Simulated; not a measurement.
Consider the cleavage of the Si–Ge bond: `C[SiH2][GeH2][F]` + `BNC` → `BN(C)[SiH2]C` + `[F][GeH3]`.

Program: an electronic-structure code. Geometries: PBE0-D4/def2-TZVP. ΔE: electronic, gas phase. CBS: MP2 limit from def2 TZ/QZ plus the TZ coupled-cluster correction, frozen cores. Functionals use def2-TZVPP. B3LYP here is the variant with VWN-RPA as its local correlation; programs differ in this. HSE06 is defined as in plane-wave codes. For Ge outer-core shells are correlated without core-valence functions, which leaves a few kJ/mol of doubt a bond. Scalar relativity is left out up to krypton. Each species was taken in one conformer, which may not be the lowest.

```
             level  ΔE (kJ/mol)  difference from CCSD(T)/CBS
       LDA (SPW92)        -12.7                         13.6
            PBE-D4         -7.1                         19.2
         revPBE-D4        -12.6                         13.7
           BLYP-D4        -17.9                          8.4
            B97M-V        -24.8                          1.5
           PBE0-D4        -13.1                         13.2
          B3LYP-D4        -21.1                          5.2
        r2SCANh-D4        -19.7                          6.6
        r2SCAN0-D4        -21.4                          4.9
          HSE06-D4        -12.8                         13.5
          BHLYP-D4        -27.5                         -1.2
      CAM-B3LYP-D4        -26.0                          0.3
           ωB97X-V        -23.9                          2.4
           ωB97M-V        -26.5                         -0.2
            B2PLYP        -23.5                          2.8
               PBE         -2.8                         23.5
            revPBE          1.3                         27.6
              BLYP         -8.5                         17.8
            r2SCAN        -17.3                          9.0
             B3LYP        -14.5                         11.8
           r2SCANh        -18.4                          7.9
             HSE06         -9.4                         16.9
             BHLYP        -23.9                          2.4
         CAM-B3LYP        -22.4                          3.9
           LC-ωPBE        -17.4                          8.9
RPA@PBE/def2-TZVPP        -29.7                         -3.4
       HF/def2-SVP        -27.5                         -1.2
      MP2/def2-SVP        -31.5                         -5.2
     CCSD/def2-SVP        -25.3                          1.0
  CCSD(T)/def2-SVP        -25.6                          0.7
     HF/def2-TZVPP        -32.6                         -6.3
    MP2/def2-TZVPP        -35.1                         -8.8
   CCSD/def2-TZVPP        -28.3                         -2.0
CCSD(T)/def2-TZVPP        -28.5                         -2.2
     HF/def2-QZVPP        -34.6                         -8.3
    MP2/def2-QZVPP        -34.5                         -8.2
SCS-MP2/def2-QZVPP        -34.9                         -8.6
      HF/CBS(def2)        -34.9                         -8.6
     MP2/CBS(def2)        -32.9                         -6.6
    CCSD/CBS(def2)        -26.0                          0.3
       CCSD(T)/CBS        -26.3                            0
```

Largest T1 diagnostic among the species: 0.012.

From PBE to PBE0 (25 % exact exchange), in def2-TZVPP and without D4, ΔE moves by −6.7 kJ/mol. The D4 term adds −6.6 kJ/mol with B3LYP and −3.6 kJ/mol with PBE0; it sums over pairs of atoms, weighted by their polarisabilities, and B3LYP, whose exchange is more repulsive, gets the larger term.

CCSD(T)/CBS has its own doubt, a few kJ/mol and more with outer-core shells, so smaller differences from it don't rank the levels.

Wall times of runs on species here (5 to 15 atoms): revPBE-D4/def2-TZVPP single point (4 runs), 0.75 to 2.2 s each; PBE0-D4/def2-TZVPP single point (4 runs), 0.85 to 3.3 s each; CAM-B3LYP-D4/def2-TZVPP single point (4 runs), 0.9 to 3.9 s each; r2SCAN0-D4/def2-TZVPP single point (4 runs), 1.4 to 5.5 s each; wB97M-V/def2-TZVPP single point (4 runs), 3 to 12 s each; PBE0-D4/def2-TZVP vibrational analysis (4 runs), 28 s to 3.4 min each. They ran on 2 to 4 threads of Arm Neoverse V2 (where recorded). Some hosts were shared, so the times are rough. The program was a development build.
